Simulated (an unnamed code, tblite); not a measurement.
## Ligand exchange: C2H9NSi + SiH3(CH3) → SiH2(CH3)(NH2) + SiH2(CH3)2

Species: C2H9NSi `CC[SiH2]N`, singlet; SiH3(CH3) (methylsilane), singlet; SiH2(CH3)(NH2), singlet; SiH2(CH3)2 (dimethylsilane), singlet. The partners trade CH3 for H: C–CH3 and Si–H bonds give way to C–H and Si–CH3.

Shapes, held fixed at every level: PBE0-D4/def2-TZVP. Flexible molecules stand in one conformer, not always the lowest. Programs: unnamed code, tblite 0.8.0. The zero-point and thermal change to 298 K, harmonic and unscaled (PBE0-D4/def2-TZVP), is +0.9 kJ/mol.

Q: Estimate ΔH(298 K) of this reaction.

A: The highest level, CCSD(T)/CBS estimate, gives ΔH(298 K) = -51.9 kJ/mol; the levels span -55.2 to +19.5. They disagree on the sign: 1 of 8 are positive. GFN2-xTB strays far from the other rows. The column of differences is taken from that level and isn't an error. No measured value is set beside it here. The CBS estimate extrapolates MP2 from def2-TZVPP and def2-QZVPP and adds CCSD(T) − MP2 in the triple-zeta set, cores frozen. Core time is wall time times threads, on shared x86 and Arm servers, and rough.

```csv
level,kind,ΔH(298 K) (kJ/mol),less CCSD(T)/CBS estimate,core time (sum over the molecules)
GFN2-xTB,semi-empirical,+19.5,+71.4,–
HF/def2-SVP,Hartree–Fock,-41.0,+10.9,–
SPW92/def2-TZVPP,LDA,-50.0,+1.9,11 s
r2SCAN-D4/def2-TZVPP,meta-GGA,-55.2,-3.3,34 s
B3LYP-D4/def2-TZVPP,global hybrid,-51.1,+0.8,33 s
BHLYP-D4/def2-TZVPP,global hybrid,-51.0,+0.9,22 s
CCSD(T)/def2-SVP,coupled cluster or CI,-35.3,+16.6,21 s
CCSD(T)/CBS estimate,coupled cluster or CI,-51.9,0.0,11 min
```

Timing: 37 of the runs behind this took 1 to 4 threads of various Arm Neoverse and Intel Xeon processors (where recorded). Of these: PBE0-D4/def2-TZVP vibrational analysis in the unnamed code (4 runs, 8 to 13 atoms), 18 s to 2.2 min each on 2 to 4 threads. Each time covers all that its run computed. Some hosts were shared, so the times are rough. The unnamed code was a development build.
